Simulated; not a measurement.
Input:

Input:
```yaml
crystal:
  periodic: [false, false, false]
  atoms:
    - {symbol: K, position_ang: [-0.00000000, -0.00000000, -1.56987413]}
    - {symbol: Cl, position_ang: [0.00000000, 0.00000000, 1.75456520]}
basis:
  gaussian:
    orbitals: def2-TZVPD
hamiltonian:
  xc: {name: wB97X-V}
total_charge: 1
magnetization: {spin_polarized: true, initial_magnetization: 1}
output: {forces: true}
```

Predict the final energy.

-1059.75565 Eh (wB97X-V/def2-TZVPD). The basis has 82 functions.
